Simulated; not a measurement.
Eu+, configuration [Xe] 4f(up 5.5, down 1.5) 6s(up 0.5, down 0.5) (fractional occupations, a model configuration).

All-electron calculation, scalar-relativistic Kohn-Sham, LDA (Slater exchange, Perdew-Wang correlation), spin-polarised, spherical densities, finite nucleus; Fermi nuclear charge, rms radius 5.1115 fm. Program: a radial shooting solver on a logarithmic mesh with Libxc functionals.

Energy parts (hartree):
| part | energy |
|---|---|
| total | -10835.7867 |
| kinetic | 11604.2373 |
| electron-nucleus | -26403.7627 |
| Hartree | 4198.2986 |
| exchange-correlation | -234.5599 |

Orbitals (lengths in bohr, moments of r in powers of bohr; r(90%) holds 90 % of the orbital's charge):
orbital,occ.,eigenvalue (hartree),r(90%)
1s down,1,-1775.816,0.0404
1s up,1,-1775.816,0.0404
2s up,1,-291.8438,0.147
2s down,1,-291.8420,0.147
2p up,3,-260.1964,0.137
2p down,3,-260.1951,0.137
3s up,1,-64.39262,0.366
3s down,1,-64.34188,0.366
3p up,3,-54.53961,0.372
3p down,3,-54.48932,0.371
3d up,5,-41.32093,0.353
3d down,5,-41.28158,0.352
4s up,1,-12.98935,0.814
4s down,1,-12.87311,0.814
4p up,3,-9.74562,0.873
4p down,3,-9.63021,0.873
4d up,5,-5.22322,0.985
4d down,5,-5.10969,0.986
5s up,1,-1.90425,1.98
5s down,1,-1.84218,2.01
5p up,3,-1.12877,2.38
5p down,3,-1.08216,2.42
4f up,5.5,-0.37567,1.66
6s up,0.5,-0.32572,5.49
6s down,0.5,-0.31906,5.57
4f down,1.5,-0.27915,1.80

The highest occupied level is 4f down at -7.596 eV. Spin moment in Bohr magnetons: 4. The density falls to 0.001 e/bohr^3 at r = 4.50 bohr. Summed over all electrons, <r^2> = 57.07 bohr^2, which gives a Langevin (diamagnetic) susceptibility term of -45.2 x 10^-6 cm^3/mol. The spin density at the nucleus is 0.335 e/bohr^3 (1s 0.007, 2s -0.665, 3s -7.424, 4s 0.517, 5s 7.376, 6s 0.524).

Cost: the calculation behind this took 0.27 s of wall time on one thread (processor not recorded).
